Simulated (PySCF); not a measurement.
Compound: C6H3FO2S.
Cartesian coordinates in Å at the PBE0-D3(BJ)/def2-SVP level; atoms count from 1:
```
atom  x, y, z in Å
C1     3.1881    0.1419    0.1848
C2     1.9788    0.2107    0.1043
C3     0.5822    0.2200    0.0171
C4    -0.3011    1.2258   -0.1444
F5     0.0173    2.4944   -0.2567
C6    -1.7144    0.8445   -0.1982
C7    -1.9212   -0.4712   -0.0760
S8    -0.3658   -1.3226    0.1154
O9    -0.2707   -1.8838    1.4526
O10   -0.1010   -2.1387   -1.0575
H11    4.2597    0.0969    0.2544
H12   -2.4925    1.5987   -0.3273
H13   -2.8543   -1.0345   -0.0799
```

Level: CAM-B3LYP/def2-SVPD in PySCF, non-relativistic, on one gas-phase PBE0-D3(BJ)/def2-SVP geometry that isn't relaxed in the solvent. The solvent is an IEF-PCM continuum (cavity from Bondi-type radii × 1.2). The model holds no explicit solvent molecules, cavitation or dispersion.

Gas phase at CAM-B3LYP/def2-SVPD: HOMO -8.70 eV, LUMO -2.01 eV, dipole 3.79 D.

Task: What does the continuum do to the energy, the frontier levels and the dipole at CAM-B3LYP/def2-SVPD in chloroform and acetonitrile?

Result: 
| solvent | ε | E(solvent) − E(gas) (kcal/mol) | polarisation term (kcal/mol) | distortion of the solute (kcal/mol) | HOMO (eV) | LUMO (eV) | dipole (D) |
| --- | --- | --- | --- | --- | --- | --- | --- |
| chloroform | 4.711 | -7.96 | -9.18 | 1.22 | -8.57 | -1.83 | 4.88 |
| acetonitrile | 35.69 | -11.01 | -13.40 | 2.39 | -8.55 | -1.78 | 5.36 |

Polarisation term: ½ Σ q·V over the induced surface charges. Distortion: the rise of the solute's own energy as its density leaves the gas-phase optimum. From chloroform to acetonitrile the lowering changes by a factor 1.38, Onsager's factor (ε − 1)/(2ε + 1) by 1.35 and ε itself by 7.6.

Task: Which radius a makes the point-dipole formula ΔE = −[(ε − 1)/(2ε + 1)]·μ²/a³ give the value in acetonitrile, with the gas-phase dipole?

Result: μ = 1.492 au and |ΔE| = 0.01755 Eh give a = 2.08 Å; the farthest nucleus lies 4.27 Å from the centroid of the nuclei, so such a sphere wouldn't even hold the nuclei. The formula assumes a rigid point dipole at the centre of a sphere.

Task: Give the dipole vector in the frame of the coordinates (D, pointing from negative to positive charge), gas and acetonitrile.

Result: Gas (-1.68, 3.37, -0.46), solvent (-2.64, 4.61, -0.65). Its length changes by +41 % and its direction by 3°.

Task: How does the static polarisability (CAM-B3LYP/def2-SVPD, frozen core, with the continuum's full static response) change?

Result: 
```csv
medium,isotropic (au),principal values (au),⟨r²⟩ of the electrons (bohr²)
gas,96.3,"63.6, 94.5, 131.0",1402.1
chloroform,120.6,"78.6, 118.1, 165.2",1401.2
acetonitrile,131.8,"87.2, 128.9, 179.2",1400.9
```

The isotropic value in acetonitrile is 1.37 times the gas-phase one; no cavity-field correction is applied. ⟨r²⟩ is taken about the centre of nuclear charge.

Run times: 3 timed runs behind this (TDDFT CAM-B3LYP/def2-SVPD; inputs of 13 atoms) took 1.7 to 2.2 min of wall time each, on one thread of Arm Neoverse N1. The hosts were shared, so the times are rough.
